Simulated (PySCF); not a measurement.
How a substituent moves the core levels near it

Parent: `[SiH2]1C=CS1`, numbered `[CH:1]1=[CH:2][S:3][SiH2:4]1`. One hydrogen on C2 is replaced. Computed with delta-SCF UKS SCAN, pcX-2 on the ionised atom, pcseg-1 elsewhere, spin-free X2C in PySCF. Vertical ΔSCF values, vacuum level as zero. Geometries: GFN2-xTB; isolated species, one conformer each.

The parent's lines: C1 C 1s 289.73 eV; C2 C 1s 291.27 eV; Si4 Si 1s 1847.21 eV; Si4 Si 2p3/2 107.41 eV; S3 S 1s 2476.55 eV.

Spin–orbit and ligand-field terms were added within each 2p shell after the spin-free SCF. 2p1/2 minus 2p3/2 (ligand field included): Si 0.63 eV.

Question: Order the derivatives by the C 1s binding energy of the substituted atom, lowest first.
A. CH2F: `FCC1=C[SiH2]S1`
B. CN: `N#CC1=C[SiH2]S1`
C. N=CH2: `C=NC1=C[SiH2]S1`

Answer: A (291.47 eV), C (291.95 eV), B (292.60 eV).

Q: How do the binding energies of the substituted atom and of the parent's carbons near it change?

A: Changes against the parent, in eV:

```tsv
substituent	molecule	C 1s of the substituted atom	its change	C one bond away
CH2F	FCC1=C[SiH2]S1	291.47	+0.20	-0.06
CH=NH	[H]/N=C\C1=C[SiH2]S1	291.59	+0.32	+0.20
N=CH2	C=NC1=C[SiH2]S1	291.95	+0.68	-0.22
CN	N#CC1=C[SiH2]S1	292.60	+1.33	+0.64
```

At the substituted atom the change runs from +0.20 eV (CH2F) to +1.33 eV (CN). The mean size of the change is 0.63 eV at the site, 0.28 eV one bond away.

Q: List all computed levels of each derivative.

A: 
- `FCC1=C[SiH2]S1`: C 1s: 289.67 (area 1), 291.47 (area 1), 293.42 (area 1) eV; F 1s: 692.61 eV; Si 1s: 1847.25 eV; Si 2p3/2: 107.46 eV; S 1s: 2476.63 eV
- `[H]/N=C\C1=C[SiH2]S1`: C 1s: 289.93 (area 1), 291.59 (area 1), 292.02 (area 1) eV; N 1s: 404.33 eV; Si 1s: 1847.37 eV; Si 2p3/2: 107.59 eV; S 1s: 2476.73 eV
- `C=NC1=C[SiH2]S1`: C 1s: 289.51 (area 1), 291.95 (area 1) eV; N 1s: 405.20 eV; Si 1s: 1847.03 eV; Si 2p3/2: 107.24 eV; S 1s: 2476.28 eV
- `N#CC1=C[SiH2]S1`: C 1s: 290.37 (area 1), 292.38 (area 1), 292.60 (area 1) eV; N 1s: 405.05 eV; Si 1s: 1847.74 eV; Si 2p3/2: 107.96 eV; S 1s: 2477.16 eV

Areas count equivalent atoms. Spin–orbit and ligand-field terms were added within each 2p shell after the spin-free SCF. 6 of these hole states are spin-contaminated (⟨S²⟩ up to 0.98, against 0.75; counted from 0.85) and less certain. Lists may lack sites without a reliable hole state.

Timing: 5 timed runs behind this (inputs of 8 to 11 atoms) needed 36 s to 2.4 min of wall time each (median 1.7 min), on one thread of Arm Neoverse N1 or Arm Neoverse V2. The hosts were shared with other jobs, which can slow a run.
